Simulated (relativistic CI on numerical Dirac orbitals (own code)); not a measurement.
Fm⁶⁺: q coefficients and field-shift factors

These numbers are calculated, not measured: Dirac-Coulomb-Breit CI, orbitals from a KLI potential per configuration, derivatives by finite differences, unscaled Slater integrals, QED left out (own radial code, finite nucleus).

Configurations in the expansion (outside the closed core [Xe] 4f14 5d10 6p6): 5f8 6s2, 5f10, 5f9 6s. The list is cut by size and lacks configurations that can hold low levels.

With x = (α/α₀)² − 1 an excitation energy changes as ω = ω₀ + qx; K = 2q/ω₀ is the relative enhancement. Terms are leading LS components, so labels can repeat. The field-shift factor is F = δν/δ⟨r²⟩ for the transition from the lowest level.

Lowest level 5f8 6s2 7F_6.

```csv
Level,ω₀ (cm⁻¹),q (cm⁻¹),K,F (GHz/fm²)
5f8 6s2 7F_4,6590.4,-1315,-0.399,0.76
5f8 6s2 7F_5,7875.0,9026,2.29,3.92
5f8 6s2 7F_3,11948.2,9240,1.55,4.71
5f8 6s2 7F_2,12540.8,5278,0.842,3.68
5f8 6s2 7F_1,15204.2,11720,1.54,6
5f8 6s2 7F_0,15541.6,10640,1.37,5.76
5f8 6s2 3H_6,22998.4,-6208,-0.54,2.03
5f8 6s2 7F_4,24126.7,9587,0.795,6.79
5f8 6s2 5L_10,29384.3,2082,0.142,5.42
5f8 6s2 5D_4,29596.1,-78.37,-0.0053,4.89
5f8 6s2 5H_7,30963.3,-175.2,-0.0113,5.03
5f8 6s2 5H_5,31964.7,3856,0.241,6.39
5f8 6s2 3P_2,32652.4,4031,0.247,6.64
5f8 6s2 5L_8,33865.8,2638,0.156,6.31
5f8 6s2 5G_3,33934.1,4271,0.252,6.86
5f8 6s2 5L_9,34335.2,5783,0.337,7.27
5f8 6s2 5L_6,35150.1,7348,0.418,7.96
5f8 6s2 5G_2,36788.3,5925,0.322,7.83
5f8 6s2 5F_5,38968.8,594.1,0.0305,6.52
5f8 6s2 5I_6,39437.4,4732,0.24,7.82
5f8 6s2 5L_7,40006.7,9994,0.5,9.44
5f8 6s2 3P_0,40300.4,5176,0.257,8.34
5f8 6s2 5D_3,41037.4,14520,0.708,10.9
```

At this charge configurations can still be misplaced by up to about 7 % of their energy. Terms inside the open d or f shell come out 10 to 20 % too wide with unscaled integrals. Levels and lines within the n = 5 or 6 shells can be off by up to 10 % or somewhat more, and those that change n by about 2 %, since core polarisation is missing.
